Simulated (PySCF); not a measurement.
Geometry:
```json
{"atom": "Pt1", "x (Å)": "0.268", "y (Å)": "-0.287", "z (Å)": "-0.662"}
{"atom": "C2", "x (Å)": "-0.757", "y (Å)": "-0.086", "z (Å)": "1.294"}
{"atom": "C3", "x (Å)": "-0.182", "y (Å)": "1.257", "z (Å)": "1.419"}
{"atom": "C4", "x (Å)": "1.183", "y (Å)": "1.130", "z (Å)": "1.366"}
{"atom": "C5", "x (Å)": "1.505", "y (Å)": "-0.296", "z (Å)": "1.249"}
{"atom": "C6", "x (Å)": "0.309", "y (Å)": "-1.039", "z (Å)": "1.408"}
{"atom": "H7", "x (Å)": "-1.816", "y (Å)": "-0.319", "z (Å)": "1.407"}
{"atom": "H8", "x (Å)": "-0.752", "y (Å)": "2.185", "z (Å)": "1.429"}
{"atom": "H9", "x (Å)": "1.915", "y (Å)": "1.935", "z (Å)": "1.329"}
{"atom": "H10", "x (Å)": "2.513", "y (Å)": "-0.711", "z (Å)": "1.236"}
{"atom": "H11", "x (Å)": "0.216", "y (Å)": "-2.119", "z (Å)": "1.505"}
{"atom": "Cl12", "x (Å)": "1.903", "y (Å)": "-0.287", "z (Å)": "-2.328"}
{"atom": "P13", "x (Å)": "-1.251", "y (Å)": "-0.328", "z (Å)": "-2.277"}
{"atom": "H14", "x (Å)": "-1.939", "y (Å)": "-1.548", "z (Å)": "-2.504"}
{"atom": "H15", "x (Å)": "-0.778", "y (Å)": "-0.063", "z (Å)": "-3.585"}
{"atom": "H16", "x (Å)": "-2.371", "y (Å)": "0.543", "z (Å)": "-2.219"}
```

Geometry: PBE0-D3(BJ)/def2-SVP; GIAO shifts from PySCF 2.14, gas phase, scalar relativity only through the core potential, averaged over equivalent atoms.

At PBE0/pcSseg-1 (def2-TZVP on Pt) (213 basis functions, 3.4 min wall time (2.7 min CPU) on 1 thread of an Intel Xeon, shared host):
| atoms | δ (ppm) |
| --- | --- |
| C2/C3/C4/C5/C6 | 105.3 |
| H7/H8/H9/H10/H11 | 5.74 |
| H14/H15/H16 | 4.67 |
| Cl12 | -318.0 |
| P13 | -127.9 |

Chemical shifts δ = σref − σ; TMS for 13C (184.41 ppm) and 1H (31.27 ppm); HCl for 35Cl (943.27 ppm); 31P (310.13 ppm) against H3PO4, all at this level.

Problem. Estimate the result of repeating the calculation with B3LYP/pcSseg-1 (def2-TZVP on Pt).

Solution. 
| atoms | δ at B3LYP/pcSseg-1 (def2-TZVP on Pt) | change |
| --- | --- | --- |
| C2/C3/C4/C5/C6 | 105.7 | +0.4 |
| H7/H8/H9/H10/H11 | 5.66 | -0.08 |
| H14/H15/H16 | 4.66 | -0.01 |
| Cl12 | -310.6 | +7.4 |
| P13 | -118.0 | +9.9 |

Shifts are taken against calculated references (same method and geometry level): 13C (179.24 ppm) and 1H (31.38 ppm) vs TMS; 35Cl (930.46 ppm) against HCl; 31P (297.42 ppm) vs H3PO4.

The largest change is at P13 (phosphorus bonded to Pt, 3 H). Cost: 213 basis functions, 2.1 min wall time on 1 thread of an Intel Xeon, shared host.

Pt is described by an effective core potential, so it has no shielding of its own here; spin–orbit effects on the atoms bonded to it, which can be large, are absent, and the values of these neighbours are rough. The averaged C atoms aren't alike in the static structure (σ from 56 to 110 ppm); the average presumes fast exchange among these sites. Experimental scales use liquid or dissolved standards, which lie at an offset from isolated H3PO4.
